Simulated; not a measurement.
Total energies of (Cl2In-mu-OiPr)2 (C₆H₁₄Cl₄In₂O₂) from the program at PBE0-D4/def2-TZVP, gas phase (1 Eh = 27.2114 eV = 2625.5 kJ/mol). The reference geometry is relaxed at PBE-D4/def2-SVP.

| state | geometry | energy (Eh) |
| --- | --- | --- |
| charge 0 singlet | reference | -2608.08128 |
| charge 1 doublet | reference | -2607.70476 |
| free In atom (doublet) | – | -190.11398 |
| free Cl atom (doublet) | – | -459.99739 |
| free O atom (triplet) | – | -75.01860 |
| free C atom (triplet) | – | -37.80537 |
| free H atom (doublet) | – | -0.50104 |

In the def2 sets In takes a core potential; there is no spin–orbit coupling. Single mean-field runs in def2-TZVP are fitted with def2-universal-jkfit.

Problem. Work out the vertical ionisation energy to the doublet.

Solution. E(charge 1 doublet) − E(charge 0 singlet) = -2607.70476 − (-2608.08128) = 0.37652 Eh = 10.25 eV. For comparison, −ε of the highest occupied level is 8.86 eV at this level, 1.39 eV less.

Problem. What is the binding energy per atom against free atoms?

Solution. Atoms: 2 × (-190.11398) + 4 × (-459.99739) + 2 × (-75.01860) + 6 × (-37.80537) + 14 × (-0.50104) = -2604.10150 Eh. Binding: -2604.10150 − (-2608.08128) = 3.97978 Eh = 108.30 eV, or 3.87 eV for each of 28 atoms (no zero-point energy, no counterpoise term).

Timing: of two timed runs behind this (PBE0-D4/def2-TZVP single point; inputs of 28 atoms), the shorter needed 5 s of wall time and the longer 18 s, on one NVIDIA H100 GPU, with 2 threads of AMD EPYC 7R13. The hosts and some GPUs were shared, and the program was a development build.
